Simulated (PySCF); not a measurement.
# Nuclear quadrupole coupling in vinyl butyrate

Compound: vinyl butyrate, C6H10O2.
Z-matrix (Å and degrees, GFN2-xTB geometry), rows numbered from 1:
```
C 
C   1  1.3193
O   2  1.3754  1  121.25
C   3  1.3512  2  118.47  1  -179.80
O   4  1.2002  3  123.86  2    -0.03
C   4  1.5074  3  110.09  2   180.00
C   6  1.5256  4  111.97  3   179.88
C   7  1.5225  6  111.45  4   179.97
H   1  1.0733  2  120.55  3  -179.98
H   1  1.0755  2  121.50  3    -0.02
H   2  1.0830  1  124.27  3  -179.99
H   6  1.0927  4  108.01  3   -57.87
H   6  1.0927  4  108.05  3    57.62
H   7  1.0911  6  109.02  4   -58.47
H   7  1.0911  6  109.03  4    58.42
H   8  1.0880  7  110.64  6    60.03
H   8  1.0880  7  110.63  6   -60.07
H   8  1.0869  7  110.37  6   179.97
```

Field gradients from the PBE0/pcSseg-1 density (PySCF, non-relativistic), principal values in atomic units, ordered |Vxx| ≤ |Vyy| ≤ |Vzz|:

```tsv
atom	Vxx	Vyy	Vzz
O3	-0.6487	-0.9929	1.6416
O5	0.6224	0.9808	-1.6033
```

Question: Find the asymmetry η = (Vxx − Vyy)/Vzz and the couplings χ = eQV/h (234.96 MHz × Q in barn × V in au), with Q(17O) = −0.0256 b.

Answer: 
```json
{"atom": "O3", "environment": "ester single-bonded oxygen", "nucleus": "17O", "η": "0.21", "χzz (MHz)": "-9.87", "χxx (MHz)": "3.90", "χyy (MHz)": "5.97"}
{"atom": "O5", "environment": "ester carbonyl oxygen", "nucleus": "17O", "η": "0.22", "χzz (MHz)": "9.64", "χxx (MHz)": "-3.74", "χyy (MHz)": "-5.90"}
```

The tensor is traceless: Vxx + Vyy + Vzz = 0.

Question: What is Vzz at O5 in SI units (1 au = 9.71736 × 10²¹ V/m²)?

Answer: -1.6033 au = -15.579 × 10²¹ V/m².

Question: And the gradient at the other heavy atoms, for which no coupling is worked out here?

Answer: 
```json
{"atom": "C1", "environment": "terminal =CH2 carbon", "Vzz (au)": "0.231", "η": "0.29"}
{"atom": "C2", "environment": "vinylic carbon bearing oxygen", "Vzz (au)": "-0.449", "η": "0.32"}
{"atom": "C4", "environment": "ester carbonyl carbon", "Vzz (au)": "-0.439", "η": "0.82"}
{"atom": "C6", "environment": "sp3 carbon next to a carbonyl", "Vzz (au)": "0.091", "η": "0.05"}
{"atom": "C7", "environment": "chain CH2 carbon", "Vzz (au)": "0.089", "η": "0.78"}
{"atom": "C8", "environment": "methyl carbon", "Vzz (au)": "0.050", "η": "0.18"}
```

Were the hydrogens deuterons (Q(2H) = 0.00286 b), χzz would run from 202 kHz (H13 and H12) to 231 kHz (H9).

Isolated species at its GFN2-xTB geometry (one conformer only). GFN2-xTB bond lengths can be off by several hundredths of an ångström, more for odd bonds, and the gradients follow them. The small basis limits the accuracy of the gradients.

Timing: the PBE0/pcSseg-1 NMR shielding run behind this (18 atoms in its input) needed 24 s of wall time on one thread of Arm Neoverse V1, with a peak memory of 0.82 GiB. The host was shared with other jobs, which can slow a run.
